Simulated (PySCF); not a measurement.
H$_{4}$Al$_{2}$Br$_{2}$, singlet, geometry from GFN2-xTB (such geometries of metal compounds can be far from the true shape). Base run: R2SCAN/STO-3G in PySCF.

Input for PySCF:
```python
from pyscf import gto, scf, dft

mol = gto.M(
    atom='''
Al    1.642276    0.010345    0.004045
Al   -1.642220   -0.010356   -0.014179
Br   -0.011294    1.791732    0.000344
H     2.309321    0.016102    1.384940
H     2.311322    0.013001   -1.376158
Br    0.011268   -1.791727    0.004384
H    -2.324566   -0.013104    1.359229
H    -2.295890   -0.016036   -1.401721
''',
    basis='sto-3g',
    charge=0,
    spin=0,
    verbose=4,
)

mf = dft.RKS(mol)
mf.xc = 'r2scan'
mf.kernel()
```

Variants of this job, named by their change:

```csv
change,ΔE vs base (mEh),fitting functions
base,0.000,-
auxbasis = cc-pvdz-jkfit,-5.246,658
auxbasis = cc-pvtz-jkfit,-5.134,776
auxbasis = default (with mf = mf.density_fit()),-4.977,860
auxbasis = def2-tzvp-ri,[?],[?]
auxbasis = even-tempered beta=3.0,-262.9,374
auxbasis = def2-svp-ri,[?],[?]
auxbasis = cc-pvtz-ri,[?],[?]
auxbasis = def2-universal-jkfit,-4.977,860
auxbasis = even-tempered beta=1.6,-3.843,784
```

Complete the blanks.


- auxbasis = def2-tzvp-ri, ΔE vs base (mEh): -18478.9
- auxbasis = def2-tzvp-ri, fitting functions: 604
- auxbasis = def2-svp-ri, ΔE vs base (mEh): -18511.4
- auxbasis = def2-svp-ri, fitting functions: 434
- auxbasis = cc-pvtz-ri, ΔE vs base (mEh): -19644.9
- auxbasis = cc-pvtz-ri, fitting functions: 696

A fitting set is made for a task (jfit for Coulomb, jkfit for Coulomb and exchange, ri for correlation) and for a family of orbital bases.
